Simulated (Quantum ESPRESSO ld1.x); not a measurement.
Values are calculated unless marked as measured or tabulated.
Po LXXV, configuration [Ne]. Level of theory: Dirac Kohn-Sham, BLYP, spin-unpolarised, spherical densities, point nucleus (ld1.x of Quantum ESPRESSO 7.5).

Normalised radial functions P(r) = r R(r) (large component), r in bohr:

| r | 1s1/2 | 2p1/2 |
|---|---|---|
| 0.0009579 | 2.2348 | 0.1181 |
| 0.001046 | 2.3780 | 0.1285 |
| 0.001151 | 2.5427 | 0.1412 |
| 0.001267 | 2.7165 | 0.1553 |
| 0.001395 | 2.8992 | 0.1710 |
| 0.001523 | 3.0747 | 0.1871 |
| 0.001677 | 3.2745 | 0.2065 |
| 0.001846 | 3.4827 | 0.2283 |
| 0.002016 | 3.6807 | 0.2506 |
| 0.002219 | 3.9036 | 0.2778 |
| 0.002442 | 4.1330 | 0.3082 |
| 0.002688 | 4.3677 | 0.3425 |
| 0.002936 | 4.5861 | 0.3777 |
| 0.003231 | 4.8264 | 0.4206 |
| 0.003557 | 5.0666 | 0.4688 |
| 0.003915 | 5.3043 | 0.5230 |
| 0.004276 | 5.5173 | 0.5786 |
| 0.004706 | 5.7414 | 0.6464 |
| 0.005181 | 5.9529 | 0.7224 |
| 0.005703 | 6.1477 | 0.8074 |
| 0.006227 | 6.3076 | 0.8941 |
| 0.006855 | 6.4571 | 0.9989 |
| 0.007545 | 6.5754 | 1.1153 |
| 0.008239 | 6.6519 | 1.2328 |
| 0.00907 | 6.6956 | 1.3734 |
| 0.009984 | 6.6929 | 1.5274 |
| 0.01099 | 6.6393 | 1.6950 |
| 0.012 | 6.5421 | 1.8605 |
| 0.01321 | 6.3812 | 2.0534 |
| 0.01454 | 6.1616 | 2.2581 |
| 0.01601 | 5.8839 | 2.4727 |
| 0.01748 | 5.5803 | 2.6758 |
| 0.01924 | 5.1998 | 2.9010 |
| 0.02118 | 4.7748 | 3.1256 |
| 0.02313 | 4.3538 | 3.3260 |
| 0.02546 | 3.8707 | 3.5325 |
| 0.02802 | 3.3753 | 3.7189 |
| 0.03084 | 2.8813 | 3.8767 |
| 0.03368 | 2.4417 | 3.9887 |
| 0.03707 | 1.9888 | 4.0671 |
| 0.04081 | 1.5751 | 4.0918 |
| 0.04492 | 1.2094 | 4.0559 |
| 0.04905 | 0.9215 | 3.9658 |
| 0.054 | 0.6610 | 3.8034 |
| 0.05944 | 0.4552 | 3.5759 |
| 0.06543 | 0.2997 | 3.2891 |
| 0.07145 | 0.1957 | 2.9826 |
| 0.07864 | 0.1167 | 2.6134 |
| 0.08657 | 0.0656 | 2.2241 |
| 0.09453 | 0.0365 | 1.8652 |
| 0.1041 | 0.0180 | 1.4882 |
| 0.1145 | 0.0082 | 1.1423 |
| 0.1261 | 0.0034 | 0.8402 |
| 0.1377 | 0.0014 | 0.6084 |
| 0.1516 | 0.0005 | 0.4072 |
| 0.1668 | 0.0002 | 0.2576 |
| 0.1836 | 0.0000 | 0.1531 |
| 0.2005 | 0.0000 | 0.0895 |
| 0.2207 | 0.0000 | 0.0464 |

1s1/2: eigenvalue -100387 eV, 0 radial nodes, <r> = 0.0155 bohr, 90 % of the charge inside 0.0285 bohr. 2p1/2: eigenvalue -23066 eV, 0 radial nodes, <r> = 0.0520 bohr, 90 % of the charge inside 0.0870 bohr.

Run time: the calculation behind this needed 0.91 s of wall time on one thread (processor not recorded).
